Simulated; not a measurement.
Initial-state core-level shifts of neutral nobelium when its valence configuration changes from [Rn] 5f14 7s2. All-electron calculation, Dirac Kohn-Sham, BLYP, spin-unpolarised, spherical densities, point nucleus; open shells are shared between the two j in proportion to 2j + 1. Program: a radial shooting solver on a logarithmic mesh with Libxc functionals. Shifts are changes of the shell-averaged eigenvalues in eV (positive: less bound).

| valence | 2s | 4f | 5p | 5d |
|---|---|---|---|---|
| 5f13 6d1 7s2 | -6.140 | -6.448 | -6.264 | -6.060 |
| 5f12.5 6d1.5 7s2 | -9.123 | -9.605 | -9.287 | -8.956 |
| 5f14 7s1 7p1 | -1.963 | -1.950 | -1.958 | -1.965 |
| 5f13.5 6d0.5 7s2 | -3.154 | -3.299 | -3.221 | -3.129 |
| 5f14 6d1 7s1 | -0.461 | -0.457 | -0.447 | -0.438 |
| 5f14 7p2 | -3.665 | -3.639 | -3.656 | -3.668 |
| 5f12.5 6d0.5 7s2 7p1 | -11.766 | -12.231 | -11.928 | -11.612 |
| 5f12 7s2 7p2 | -17.919 | -18.537 | -18.080 | -17.635 |
| 5f14 6d1.5 7s0.5 | -0.588 | -0.582 | -0.566 | -0.551 |

Time and hardware: 10 timed runs behind this needed 0.26 to 0.31 s of wall time each (median 0.28 s), on one thread (processor not recorded).
